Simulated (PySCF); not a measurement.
Isomers of C8H7Br. Method: PySCF, PBE0-D3(BJ)/def2-SVP geometry optimisation, gas phase. Energies are electronic, without zero-point or thermal terms, for one conformer each. No frequencies were run at this level. Point groups hold within 0.08 Å.

Question: Order them by energy at this level, lowest first, and give relative energies in kcal/mol.
A. `Br[C@]12[C@H]3[C@@H]4C5[C@H]3[C@H]1[C@@H]5[C@@H]42`
B. `C=C1C=CC=C(Br)C=C1`
C. `C1=C[C@H]2C=C([C@@H]1C=C2)Br`

Answer: B (0.0), C (8.4), A (62.6).

As drawn, the lowest has a C=C bond outside aromatic rings, which the highest lacks; the highest has a four-membered ring, which the lowest lacks.

```
                                            SMILES       E (Eh)  E rel (kcal/mol)  dipole (D)  point group       A, B, C (MHz)
                                C=C1C=CC=C(Br)C=C1  -2881.97188               0.0        1.08           Cs  3301, 555.7, 475.6
                        BrC1=C[C@H]2C=C[C@@H]1C=C2  -2881.95851               8.4        1.57           Cs  2825, 729.7, 726.3
Br[C@]12[C@H]3[C@@H]4C5[C@H]3[C@H]1[C@@H]5[C@@H]42  -2881.87207              62.6        2.14          C3v  3376, 819.0, 819.0
```

Run times: 3 timed runs behind this (PBE0-D3(BJ)/def2-SVP geometry optimisation; inputs of 16 atoms) needed 46 s to 2.5 min of wall time each, on one thread of AMD EPYC 9R45 (where recorded). Some hosts were shared with other jobs.
